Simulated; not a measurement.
Task: Charge is removed step by step from the 4d down level of In+, starting from [Kr] 4d(up 5, down 5) 5s2. Level of theory: scalar-relativistic Kohn-Sham, LDA (Slater exchange, Perdew-Wang correlation), spin-polarised, spherical densities, finite nucleus; Fermi nuclear charge, rms radius 4.6156 fm (a radial shooting solver on a logarithmic mesh with Libxc functionals). At the starting occupation the eigenvalue is -26.257 eV. Estimate the energy to remove one whole electron from this level, the eigenvalue at the end, and how far E(n) bends from a straight line.

Result: Delta-SCF 33.505 eV; final eigenvalue -41.016 eV; the deviation from the straight line is -1.845 eV at 0.5 electron removed, the largest on the grid computed. Slater's transition state (half an electron removed) gives 33.449 eV. Integrating minus the eigenvalue over the occupation (Janak's theorem) gives 33.511 eV. In this scalar-relativistic scheme the density is built from large components alone, so the theorem holds only approximately. The mean slope of the eigenvalue, de/dn, is 14.8 eV per electron.

Time and hardware: 9 timed runs behind this needed 0.19 to 0.22 s of wall time each (median 0.19 s), on one thread (processor not recorded).
